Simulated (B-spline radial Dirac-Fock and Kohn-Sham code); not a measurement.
Binding energies of Cf⁵⁰⁺

System: californium as Cf⁵⁰⁺, configuration [Kr] 4d10 4f2; nuclear rms radius 5.8435 fm (A = 251).

Input of the calculation (task.json; shells as n, l, electrons):

```json
{"items": [{
  "Z": 98,
  "q": 50,
  "cfg": [[1, 0, 2], [2, 0, 2], [2, 1, 6], [3, 0, 2], [3, 1, 6], [3, 2, 10], [4, 0, 2], [4, 1, 6], [4, 2, 10], [4, 3, 2]],
  "A": 251,
  "rrms": 5.8435,
  "do": ["binding"]
}]}
```

Launch: `python xray_run.py task.json out`

Level of theory: Dirac-Fock energy differences between relaxed states, corrected for Breit and QED terms; a radial atomic solver. The model has no electron correlation. Energies are counted from the vacuum level.

All terms are in eV, carry their sign (relaxation lowers the binding energy) and add up to the binding energy; ⟨r⟩ is the mean radius of the orbital in the initial state.

```csv
subshell,−ε (Koopmans),relaxation,Gaunt,retardation,QED,binding energy,⟨r⟩ (bohr)
K (1s),138373.8,-79.78,-665.88,64.96,-321.74,137371.3,0.012
L1 (2s),28620.0,-35.95,-85.65,6.99,-55.59,28449.8,0.051
L2 (2p1/2),27716.4,-42.14,-142.47,13.01,-6.23,27538.6,0.041
L3 (2p3/2),22444.8,-34.88,-87.86,21.59,-7.71,22335.9,0.052
M1 (3s),9195.9,-11.88,-18.67,1.62,-13.25,9153.7,0.133
M2 (3p1/2),8787.9,-13.25,-30.04,2.24,-1.92,8744.9,0.124
M3 (3p3/2),7522.5,-10.59,-18.43,4.66,-2.21,7496.0,0.143
M4 (3d3/2),6897.9,-13.37,-13.55,1.30,0.82,6873.1,0.123
M5 (3d5/2),6652.5,-12.44,-9.82,1.43,0.23,6631.9,0.129
N1 (4s),3984.2,-2.20,-5.82,0.59,-4.09,3972.7,0.275
N2 (4p1/2),3795.6,-2.39,-9.05,0.74,-0.57,3784.3,0.270
N3 (4p3/2),3402.1,-1.82,-5.47,1.50,-0.69,3395.6,0.300
N4 (4d3/2),3107.9,-2.10,-3.84,0.46,0.23,3102.6,0.289
N5 (4d5/2),3032.5,-1.89,-2.75,0.52,0.05,3028.4,0.297
"N6,7 (4f)",2689.9,-2.37,-0.82,0.17,0.19,2687.1,0.273
```

For the deepest level, K (1s), the Breit terms make up -0.437 % of the binding energy, QED -0.234 % and orbital relaxation -0.058 %.

Going to the tabulated ground configuration of the next ion removes an electron from N6,7 (4f), computed at 2687.1 eV. NIST lists 2670 ± 140 eV as the ionisation energy of this species (theoretical), -17.10 eV from the computed value, within the stated uncertainty.
